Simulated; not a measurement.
Two structures of C₂H₆AlCl, closed shell, reached by relaxing down either side of one saddle point (PBE0-D4/def2-TZVP). Energies are electronic, without zero-point energy. Basis: def2-TZVPP and def2-QZVPP; cores frozen in the correlated methods. Extrapolation: Hartree–Fock as exp(−7.88 √X), correlation as X^−2.97. First:

```
10
angstrom
Al -0.3607 0.2510 -0.4472
C 0.7266 1.4592 0.6165
C -0.3961 -1.6803 -0.2412
H 0.6164 -2.0959 -0.2372
Cl -1.6154 1.1027 -1.9192
H 0.3664 1.4869 1.6506
H 1.7672 1.1227 0.6583
H 0.7107 2.4807 0.2322
H -0.8486 -1.9540 0.7180
H -0.9665 -2.1730 -1.0307
```

Second:

```tsv
atom	x (Å)	y (Å)	z (Å)
Al1	-1.0754	-0.1657	-0.6421
C2	0.9380	1.0720	0.5518
C3	-0.6651	-1.8841	-0.3263
H4	1.0738	0.2377	-0.1546
Cl5	-1.5632	1.5063	-1.7941
H6	-0.0693	1.1415	0.9861
H7	1.6143	0.8727	1.3820
H8	1.1742	2.0102	0.0565
H9	-0.0743	-2.1166	0.5572
H10	-1.3531	-2.6739	-0.6164
```

Which bonds change from the first to the second?

C₂H₆AlCl ([CH3][Al]([CH3])[Cl]) → CH₂AlCl ([CH2][Al][Cl]) + CH₄; bonds formed: C2–H4; bonds broken: Al1–C2, C3–H4.

Give the saddle point's structure and its height above each. (An estimate is asked for; the value comes from the calculation.)

The calculation gives: 3.629 eV above the first and 0.742 eV above the second (CCSD(T) at an estimated basis limit (MP2 extrapolated from triple and quadruple zeta, plus CCSD(T) − MP2 in triple zeta)).
Al1  (-0.969, 0.148, -0.571)
C2  (0.716, 0.912, 0.573)
C3  (-0.479, -1.588, -0.251)
H4  (0.574, -0.323, 0.086)
Cl5  (-1.526, 1.556, -2.025)
H6  (0.286, 1.134, 1.550)
H7  (1.769, 0.658, 0.731)
H8  (0.731, 1.816, -0.046)
H9  (-0.448, -1.840, 0.814)
H10  (-0.654, -2.473, -0.860)
(Å)

The T1 diagnostic stays at or below 0.015. The restricted Hartree–Fock reference is unstable towards an unrestricted one at one or more of these structures. The start structure is not quite a true minimum (one mode of 49i cm⁻¹).

Labels in which every atom is bracketed show which atoms are joined, not bond orders.

For scale, one of the runs: CCSD(T)/def2-TZVPP, 230 basis functions, launched by `dft run in.yaml --threads 4 --pin off --events-out ev --progress --plain --max-ram 9574MiB`. Time: 110 s of wall clock on 4 CPU threads of an Arm Neoverse N1; the host was shared. Peak host memory: 3.7 GiB.
